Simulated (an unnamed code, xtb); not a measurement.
Molecule: CN (charge +1, singlet). As in isoelectronic C2, the ground state is a strongly multireference singlet with a triplet close above it; wB97M-V/def2-TZVPD reverses the order and puts the triplet 1.06 eV lower. The DFT bond lengths below are for the restricted closed-shell singlet. SMILES: [C][N+]

Atoms: C1, N2. Bonds: C1-N2.

Optimised bond lengths (Å) and angles (degrees) at several levels: GFN-FF with xtb; GFN1-xTB with xtb; GFN2-xTB with xtb; r2SCAN/def2-TZVP with the unnamed code; B3LYP-D3(BJ)/def2-TZVP with the unnamed code.

```tsv
coordinate	GFN-FF	GFN1-xTB	GFN2-xTB	r2SCAN/def2-TZVP	B3LYP-D3(BJ)/def2-TZVP
C1-N2	1.221	1.114	1.102	1.175	1.172
```
